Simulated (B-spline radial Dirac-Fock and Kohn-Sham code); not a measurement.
## Radiative decay of the 3d5/2 hole in Fm³⁺

System: Fm³⁺, [Rn] 5f11, inside a Watson sphere of charge -3 and radius 2.2 Å (a model of the Madelung potential; inside it an electron's potential energy is raised by 19.6 eV).

Method: one-electron (LDA, Dirac) transition rates at Dirac-Fock energies. Computed with an atomic code on a B-spline grid.

| line | multipole | energy (eV) | width (meV) | share (%) |
| --- | --- | --- | --- | --- |
| Mζ1 (M5-N3) | E1 | 3110.0 | 7.28 | 2.50 |
| Mα2 (M5-N6) | E1 | – | 12.6 | 4.31 |
| Mα1 (M5-N7) | E1 | – | 246 | 84.5 |
| M5-O3 | E1 | 4216.5 | 1.80 | 0.618 |
| M5-P3 | E1 | 4477.3 | 0.290 | 0.0994 |
| M5-O6 | E1 | 4491.0 | 1.13 | 0.387 |
| M5-O7 | E1 | 4493.2 | 21.9 | 7.52 |

The listed lines hold 100.0 % of the radiative rate. A dash stands for an energy that rests on an unreliable hole state. The radiative width is 0.291 eV in the length form and 0.292 eV in the velocity form; the two differ because the transition energies are not eigenvalue differences of the potential that gave the orbitals.
